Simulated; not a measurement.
Results of a calculation; reference values are marked as such.
All-electron atom: Li+ in [He] (the NIST ground configuration).

Level of theory: scalar-relativistic Kohn-Sham, PBE, spin-unpolarised, spherical densities, finite nucleus; Fermi nuclear charge, rms radius 2.444 fm (a radial shooting solver on a logarithmic mesh with Libxc functionals).

Energy parts (eV):
part                    energy
total                 -197.488
kinetic                196.400
electron-nucleus      -437.909
Hartree                 89.229
exchange-correlation   -45.208

Orbitals (lengths in bohr, moments of r in powers of bohr; <r^-3> diverges for s and p1/2; r(90%) holds 90 % of the orbital's charge):
orbital  occ.  eigenvalue (eV)  r(90%)  <r^-3>
1s          2         -60.4146    1.05       -

The highest occupied level is 1s at -60.415 eV. The electron density at the nucleus is 13.93 e/bohr^3 (large components only). For comparison, the ionisation energy in NIST's Atomic Spectra Database is 75.640 eV (theoretical). In exact Kohn-Sham theory the highest level is minus the ionisation energy, but local and semilocal functionals leave it too shallow, through self-interaction and a potential that decays too fast; potentials with the right tail come closer. Summed over all electrons, <r^2> = 0.9195 bohr^2, which gives a Langevin (diamagnetic) susceptibility term of -0.728 x 10^-6 cm^3/mol.

The calculation behind this took 0.02 s on one thread (processor not recorded).
